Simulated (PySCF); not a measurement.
C3H6AlCl2N (SMILES CC#N.[CH3][Al]([Cl])[Cl]), singlet, geometry from GFN2-xTB (such geometries of metal compounds can be far from the true shape), with bond 6-4 at 2.4 times its length; CASSCF(8,6)/STO-3G (PySCF).

PySCF was given this input:
```python
from pyscf import gto, scf, mcscf
import numpy

mol = gto.M(
    atom='''
Al    0.40392109   -0.77169762   -0.15282462
Cl    1.57509621    0.40117619   -1.37931327
Cl    0.82561230   -0.64075603    1.86115191
C    -0.37703854   -2.45192452   -0.87499106
H    -0.79703680   -2.31521385   -1.87401777
H    -2.30306494   -3.38050859    0.64174997
H     0.35120726   -3.26270408   -0.96445009
C    -2.47755627    2.68582896    0.28195963
C    -1.78511213    1.46430355    0.05497070
N    -1.23511609    0.47639425   -0.13113934
H    -3.53666936    2.55959658    0.05802902
H    -2.05891354    3.46079771   -0.36032182
H    -2.35800286    2.97727699    1.32557894
''',
    basis='sto-3g',
    verbose=4,
)

mf = scf.RHF(mol)
mf.kernel()
mc = mcscf.CASSCF(mf, 6, 8)
mc.fix_spin_(ss=0.0)
mc.kernel()
occ = numpy.linalg.eigvalsh(mc.fcisolver.make_rdm1(mc.ci, mc.ncas, mc.nelecas))[::-1]
ss = mc.fcisolver.spin_square(mc.ci, mc.ncas, mc.nelecas)[0]
print('natural occupations', occ.round(4), ' <S^2>', round(ss, 4))
```

Problem. Predict the main parts of the log of this PySCF run.

Solution. 
```
PySCF version 2.14.0

[INPUT] verbose = 4
[INPUT] num. atoms = 13
[INPUT] num. electrons = 78
[INPUT] charge = 0
[INPUT] spin (= nelec alpha-beta = 2S) = 0
[INPUT] symmetry False subgroup None
[INPUT] Mole.unit = angstrom
[INPUT] Symbol           X                Y                Z      unit          X                Y                Z       unit  Magmom
[...]
nuclear repulsion = 470.472678237655
number of shells = 33
number of NR pGTOs = 159
number of NR cGTOs = 53
basis = sto-3g
ecp = {}

******** <class 'pyscf.scf.hf.RHF'> ********
method = RHF
initial guess = minao
damping factor = 0
level_shift factor = 0
DIIS = <class 'pyscf.scf.diis.CDIIS'>
diis_start_cycle = 1
diis_space = 8
diis_damp = 0
SCF conv_tol = 1e-09
SCF conv_tol_grad = None
SCF max_cycles = 50
direct_scf = True
direct_scf_tol = 1e-13
Set gradient conv threshold to 3.16228e-05
Initial guess from minao.
init E= -1317.50755463663
[...]
cycle= 1 E= -1317.36045011469  delta_E= 0.147  |g|= 0.594  |ddm|= 4.37
[...]
cycle= 2 E= -1317.436285129  delta_E= -0.0758  |g|= 0.496  |ddm|= 1.18
[...]
cycle= 3 E= -1317.49563056774  delta_E= -0.0593  |g|= 0.0609  |ddm|= 0.507
[...]
cycle= 4 E= -1317.49758301931  delta_E= -0.00195  |g|= 0.0225  |ddm|= 0.141
[...]
cycle= 5 E= -1317.49772098536  delta_E= -0.000138  |g|= 0.0149  |ddm|= 0.0568
[...]
cycle= 6 E= -1317.49782180542  delta_E= -0.000101  |g|= 0.00259  |ddm|= 0.0261
[...]
cycle= 7 E= -1317.49782723049  delta_E= -5.43e-06  |g|= 0.000696  |ddm|= 0.00701
[...]
cycle= 8 E= -1317.49782808036  delta_E= -8.5e-07  |g|= 0.000255  |ddm|= 0.00285
[...]
cycle= 9 E= -1317.49782819964  delta_E= -1.19e-07  |g|= 7.04e-05  |ddm|= 0.00121
[...]
cycle= 10 E= -1317.49782820583  delta_E= -6.19e-09  |g|= 1.44e-05  |ddm|= 0.000307
[...]
cycle= 11 E= -1317.49782820602  delta_E= -1.88e-10  |g|= 5.36e-06  |ddm|= 4.13e-05
[...]
Extra cycle  E= -1317.49782820605  delta_E= -3.27e-11  |g|= 3.56e-06  |ddm|= 1.05e-05
converged SCF energy = -1317.49782820605

******** <class 'pyscf.mcscf.mc1step.CASSCF'> ********
CAS (4e+4e, 6o), ncore = 35, nvir = 12
max_cycle_macro = 50
max_cycle_micro = 4
conv_tol = 1e-07
conv_tol_grad = None
orbital rotation max_stepsize = 0.02
orbital rotation threshold for CI restart = 0.01
augmented hessian ah_max_cycle = 30
augmented hessian ah_conv_tol = 1e-12
augmented hessian ah_linear dependence = 1e-14
augmented hessian ah_level shift = 1e-08
augmented hessian ah_start_tol = 2.5
augmented hessian ah_start_cycle = 3
[...]
CASCI E = -1317.66646919108  S^2 = 0.0000000
[...]
macro iter  40 (  7 JK    2 micro), CASSCF E = -1317.69165704572  dE = -6.64744871e-05  S^2 = 0.0000000
               |grad[o]|=0.000429  |grad[c]|=0.0112  |ddm|=0.000602  |maxRot[o]|=0.0678
macro iter  41 (  7 JK    2 micro), CASSCF E = -1317.69173769337  dE = -8.06476526e-05  S^2 = 0.0000000
               |grad[o]|=0.000492  |grad[c]|=0.00712  |ddm|=0.000753  |maxRot[o]|=0.0688
macro iter  42 (  7 JK    2 micro), CASSCF E = -1317.69182099470  dE = -8.33013248e-05  S^2 = 0.0000000
               |grad[o]|=0.000583  |grad[c]|=0.00305  |ddm|=0.0008  |maxRot[o]|=0.0694
macro iter  43 (  7 JK    2 micro), CASSCF E = -1317.69188210958  dE = -6.11148853e-05  S^2 = 0.0000000
               |grad[o]|=0.000586  |grad[c]|=0.000534  |ddm|=0.000648  |maxRot[o]|=0.0696
macro iter  44 (  5 JK    2 micro), CASSCF E = -1317.69189371226  dE = -1.16026802e-05  S^2 = 0.0000000
               |grad[o]|=0.000371  |grad[c]|=0.000553  |ddm|=0.000185  |maxRot[o]|=0.0299
macro iter  45 (  6 JK    1 micro), CASSCF E = -1317.69189596685  dE = -2.25459257e-06  S^2 = 0.0000000
               |grad[o]|=0.000152  |grad[c]|=0.00163  |ddm|=0.000116  |maxRot[o]|=0.0554
macro iter  46 (  7 JK    2 micro), CASSCF E = -1317.69189754531  dE = -1.57845307e-06  S^2 = 0.0000000
               |grad[o]|=0.000427  |grad[c]|=0.00112  |ddm|=3.45e-05  |maxRot[o]|=0.0699
macro iter  47 (  7 JK    2 micro), CASSCF E = -1317.69189934892  dE = -1.80361053e-06  S^2 = 0.0000000
               |grad[o]|=0.00036  |grad[c]|=0.00625  |ddm|=2.23e-05  |maxRot[o]|=0.0699
macro iter  48 (  7 JK    2 micro), CASSCF E = -1317.69190142833  dE = -2.07941548e-06  S^2 = 0.0000000
               |grad[o]|=0.000328  |grad[c]|=0.0126  |ddm|=3.98e-05  |maxRot[o]|=0.0699
macro iter  49 (  7 JK    2 micro), CASSCF E = -1317.69190386271  dE = -2.43437989e-06  S^2 = 0.0000000
               |grad[o]|=0.000293  |grad[c]|=0.0194  |ddm|=8.67e-05  |maxRot[o]|=0.0699
macro iter  50 (  7 JK    2 micro), CASSCF E = -1317.69190677446  dE = -2.91174547e-06  S^2 = 0.0000000
               |grad[o]|=0.000271  |grad[c]|=0.0256  |ddm|=0.00016  |maxRot[o]|=0.0699
1-step CASSCF not converged,  50 macro (763 JK 160 micro) steps
CASSCF canonicalization
Density matrix diagonal elements [1.99901118 1.99670047 1.97070805 1.31663019 0.69131448 0.02563563]
CASSCF energy = -1317.69190677446
CASCI E = -1317.69190677446  E(CI) = -30.3233779866862  S^2 = 0.0000000
natural occupations [2.     1.9995 1.9752 1.3122 0.688  0.0251]  <S^2> 0.0
```

Convergence was not reached.
